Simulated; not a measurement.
`C[SiH2]BO[SiH3]` + `BCN[SiH3]` → `BCN[SiH2]C` + `[SiH3]BO[SiH3]`  (redistribution)

Calculated with an electronic-structure code (gas phase, PBE0-D4/def2-TZVP geometries, no zero-point term in ΔE). CCSD(T)/CBS is the MP2 limit (def2-TZVPP, def2-QZVPP) plus CCSD(T) − MP2 in def2-TZVPP, frozen cores. Functionals use def2-TZVPP. B3LYP here is the variant with VWN-RPA as its local correlation; programs differ in this. Each species was taken in one conformer, which may not be the lowest.

```json
{"level": "PBE-D4", "ΔE (kJ/mol)": "-10.3", "difference from CCSD(T)/CBS": "-0.8"}
{"level": "r2SCAN-D4", "ΔE (kJ/mol)": "-10.5", "difference from CCSD(T)/CBS": "-1.0"}
{"level": "PBE0-D4", "ΔE (kJ/mol)": "-9.9", "difference from CCSD(T)/CBS": "-0.4"}
{"level": "ωB97X-V", "ΔE (kJ/mol)": "-9.4", "difference from CCSD(T)/CBS": "0.1"}
{"level": "ωB97M-V", "ΔE (kJ/mol)": "-10.0", "difference from CCSD(T)/CBS": "-0.5"}
{"level": "B2PLYP", "ΔE (kJ/mol)": "-8.8", "difference from CCSD(T)/CBS": "0.7"}
{"level": "PBE", "ΔE (kJ/mol)": "-9.3", "difference from CCSD(T)/CBS": "0.2"}
{"level": "r2SCAN", "ΔE (kJ/mol)": "-10.2", "difference from CCSD(T)/CBS": "-0.7"}
{"level": "PBE0", "ΔE (kJ/mol)": "-9.0", "difference from CCSD(T)/CBS": "0.5"}
{"level": "B3LYP", "ΔE (kJ/mol)": "-8.4", "difference from CCSD(T)/CBS": "1.1"}
{"level": "HF/def2-TZVPP", "ΔE (kJ/mol)": "-7.2", "difference from CCSD(T)/CBS": "2.3"}
{"level": "CCSD(T)/def2-TZVPP", "ΔE (kJ/mol)": "-9.8", "difference from CCSD(T)/CBS": "-0.3"}
{"level": "HF/def2-QZVPP", "ΔE (kJ/mol)": "-7.0", "difference from CCSD(T)/CBS": "2.5"}
{"level": "MP2/def2-QZVPP", "ΔE (kJ/mol)": "-9.1", "difference from CCSD(T)/CBS": "0.4"}
{"level": "HF/CBS(def2)", "ΔE (kJ/mol)": "-7.0", "difference from CCSD(T)/CBS": "2.5"}
{"level": "MP2/CBS(def2)", "ΔE (kJ/mol)": "-9.1", "difference from CCSD(T)/CBS": "0.4"}
{"level": "CCSD(T)/CBS", "ΔE (kJ/mol)": "-9.5", "difference from CCSD(T)/CBS": "0"}
```

Largest T1 diagnostic among the species: 0.014.

CCSD(T)/CBS has its own doubt, a few kJ/mol and more with outer-core shells, so smaller differences from it don't rank the levels.

Wall times of runs on species here (11 to 15 atoms): PBE-D4/def2-TZVPP single point (4 runs), 1.6 to 3.8 s each on 2 to 4 threads; r2SCAN-D4/def2-TZVPP single point (4 runs), 2.5 to 7 s each on 2 to 4 threads; B97M-V/def2-TZVPP single point (2 runs), 6 to 14 s each on 2 threads; wB97M-V/def2-TZVPP single point (4 runs), 6 to 18 s each on 2 to 4 threads; PBE0-D4/def2-TZVP relaxation (4 runs), 36 s to 2.6 min each on 2 to 4 threads; CCSD(T)/def2-TZVPP single point (4 runs), 2.1 to 18 min each on 2 to 4 threads. They ran on various AMD EPYC, Arm Neoverse and Intel Xeon processors. The hosts were shared with other jobs. The program was a development build.
